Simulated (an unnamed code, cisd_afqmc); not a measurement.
System: H2SO4, charge 0, singlet. H2SO4 (SMILES O=S(=O)(O)O).
B3LYP-D3(BJ)/def2-TZVP minimum from the unnamed code:
```
S
O 1 1.4215
O 1 1.4215 2 124.04
O 1 1.5943 2 108.75 3 -124.89
H 4 0.9699 1 109.14 2 -27.87
O 1 1.5943 2 105.60 4 -108.85
H 6 0.9699 1 109.14 2 -162.99
```

Atomisation energy term by term, kcal/mol (programs: unnamed code, cisd_afqmc). UHF or UKS for unpaired electrons; spin-orbit terms are left out. Correlated methods leave the cores frozen. Rows without X2C or -DK are non-relativistic. AFQMC/CISD: phaseless, guided by CISD from CCSD amplitudes; bars are statistical, one sigma. Outlying blocks are dropped, and bars are widened where a walk drifts. Over all cases where full CI ran beside it in this data, AFQMC minus full CI had a median of +0.1 mEh and passed +0.4 mEh in a tenth of the cases. CBS(X,Y): correlation extrapolated as X^-3, Hartree-Fock from the larger set. A bracket is a step between two methods taken in the basis named. '+ core + X2C': CCSD(T) terms for core correlation (cc-pwCVTZ, 1s frozen past Ne) and scalar relativity (cc-pVTZ-DK). For partners of very few electrons the exact lower level stands in for a higher one.

| term | basis | kcal/mol |
|---|---|---|
| Hartree-Fock | cc-pV(Q+d)Z | 326.06 |
| CCSD correlation | CBS(cc-pV(T+d)Z,cc-pV(Q+d)Z) | 252.12 |
| (T) | CBS(cc-pV(T+d)Z,cc-pV(Q+d)Z) | 22.41 |
| CCSDT(Q) - CCSD(T) | cc-pV(D+d)Z | 1.47 |
| core correlation | cc-pwCVTZ | 1.76 |
| scalar relativity | X2C, cc-pVTZ-DK | -2.39 |
| minus zero-point energy | B3LYP-D3(BJ)/def2-TZVP, harmonic | -24.52 |
| sum: D0 |  | 576.9 |

The step beyond CCSD(T) by other levels: AFQMC/CISD in cc-pV(T+d)Z 0.42 ± 0.27 kcal/mol.
